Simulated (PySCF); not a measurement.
# Sg⁹¹⁺: ionisation energy

Sg⁹¹⁺ [Ne] 3s2 3p3 [3p1/2^2 3p3/2^1, M_J = 3/2] → Sg⁹²⁺ [Ne] 3s2 3p2 [3p1/2^2, M_J = 0], as a difference of total energies. All numbers are calculated (PySCF 2.14, the two-component X2C-1e Hamiltonian, in an uncontracted even-tempered set (17 s from 43 bohr⁻², ratio 2.4; 15 p from 55 bohr⁻², ratio 2.4; 4 d from 180 bohr⁻², ratio 2.6; 4 f from 280 bohr⁻², ratio 2.6)). Correlated levels: 1s2 frozen; the 44 highest virtual spinors dropped. "Screened" scales the spin-orbit matrix elements by Boettger's factors to mimic the two-electron term; Breit and QED terms are absent.

```json
{"method": "GHF (spin-free)", "ionisation energy (eV)": "14775.3"}
{"method": "GMP2 (spin-free)", "ionisation energy (eV)": "14776.2"}
{"method": "GHF (screened spin-orbit)", "ionisation energy (eV)": "14199.3"}
{"method": "GMP2 (screened spin-orbit)", "ionisation energy (eV)": "14200.3"}
```

Breit and QED terms and the two-electron picture change are absent.

The spin-free rows relax to the high-spin LS determinant and lack the spin-orbit shift.

The labels give the starting determinants; with spin-orbit coupling the two ends relaxed to ⟨J²⟩ = 3.75, ⟨L²⟩ = 2.79, ⟨S²⟩ = 1.57 and ⟨J²⟩ = 0.00, ⟨L²⟩ = 1.42, ⟨S²⟩ = 1.42.

For comparison: 14200 ± 300 eV (theoretical estimate listed by NIST; NIST Atomic Spectra Database, ionization energies).
